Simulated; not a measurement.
Ionisation ladder of osmium, from Os XXXI to Os XLI. Each ion is in the ground configuration listed by NIST, and IE = E(next ion) - E(this ion). All-electron calculation, scalar-relativistic Kohn-Sham, PBE, spin-polarised, spherical densities, finite nucleus; open shells are filled with parallel spins first (spin-orbit coupling, left out, can overturn this in heavy ions); Fermi nuclear charge, rms radius 5.4126 fm. Program: a radial shooting solver on a logarithmic mesh with Libxc functionals.

[
 {"species": "Os XXXI", "configuration": "[Kr] 4d10", "E (hartree)": "-16809.7260", "IE, Delta-SCF (eV)": "1270.3", "<r> HOMO (bohr)": "0.429", "IE, NIST (eV)": "1262", "kind": "theory", "error (eV)": "+8.3"},
 {"species": "Os XXXII", "configuration": "[Kr] 4d9", "E (hartree)": "-16763.0449", "IE, Delta-SCF (eV)": "1321.7", "<r> HOMO (bohr)": "0.426", "IE, NIST (eV)": "1311", "kind": "theory", "error (eV)": "+10.7"},
 {"species": "Os XXXIII", "configuration": "[Kr] 4d8", "E (hartree)": "-16714.4728", "IE, Delta-SCF (eV)": "1373.6", "<r> HOMO (bohr)": "0.423", "IE, NIST (eV)": "1364", "kind": "theory", "error (eV)": "+9.6"},
 {"species": "Os XXXIV", "configuration": "[Kr] 4d7", "E (hartree)": "-16663.9938", "IE, Delta-SCF (eV)": "1425.9", "<r> HOMO (bohr)": "0.419", "IE, NIST (eV)": "1420", "kind": "theory", "error (eV)": "+5.9"},
 {"species": "Os XXXV", "configuration": "[Kr] 4d6", "E (hartree)": "-16611.5941", "IE, Delta-SCF (eV)": "1478.4", "<r> HOMO (bohr)": "0.416", "IE, NIST (eV)": "1474", "kind": "theory", "error (eV)": "+4.4"},
 {"species": "Os XXXVI", "configuration": "[Kr] 4d5", "E (hartree)": "-16557.2626", "IE, Delta-SCF (eV)": "1545.6", "<r> HOMO (bohr)": "0.412", "IE, NIST (eV)": "1528", "kind": "theory", "error (eV)": "+17.6"},
 {"species": "Os XXXVII", "configuration": "[Kr] 4d4", "E (hartree)": "-16500.4633", "IE, Delta-SCF (eV)": "1600.3", "<r> HOMO (bohr)": "0.409", "IE, NIST (eV)": "1606", "kind": "theory", "error (eV)": "-5.7"},
 {"species": "Os XXXVIII", "configuration": "[Kr] 4d3", "E (hartree)": "-16441.6537", "IE, Delta-SCF (eV)": "1655.4", "<r> HOMO (bohr)": "0.406", "IE, NIST (eV)": "1660", "kind": "theory", "error (eV)": "-4.6"},
 {"species": "Os XXXIX", "configuration": "[Kr] 4d2", "E (hartree)": "-16380.8186", "IE, Delta-SCF (eV)": "1710.9", "<r> HOMO (bohr)": "0.403", "IE, NIST (eV)": "1720", "kind": "theory", "error (eV)": "-9.1"},
 {"species": "Os XL", "configuration": "[Kr] 4d1", "E (hartree)": "-16317.9448", "IE, Delta-SCF (eV)": "1766.6", "<r> HOMO (bohr)": "0.400", "IE, NIST (eV)": "1776", "kind": "theory", "error (eV)": "-9.4"},
 {"species": "Os XLI", "configuration": "[Kr]", "E (hartree)": "-16253.0219", "IE, Delta-SCF (eV)": "2030.4", "<r> HOMO (bohr)": "0.400", "IE, NIST (eV)": "1996", "kind": "theory", "error (eV)": "+34.4"}
]

Reference values: NIST Atomic Spectra Database (exp. = measured, semi-emp. = semi-empirical, theory = theoretical value adopted there). The ionisation energy per charge of the ion left behind rises most, in proportion, at Os XLI ([Kr]), from 44.166 to 49.523 eV. Open shells are spherical and high-spin; term and fine-structure splittings are not resolved. Spin-orbit splitting is averaged out at the scalar-relativistic level.

Timing: 12 timed runs behind this took 0.18 to 3.2 s of wall time each (median 0.19 s), on one thread (processor not recorded).
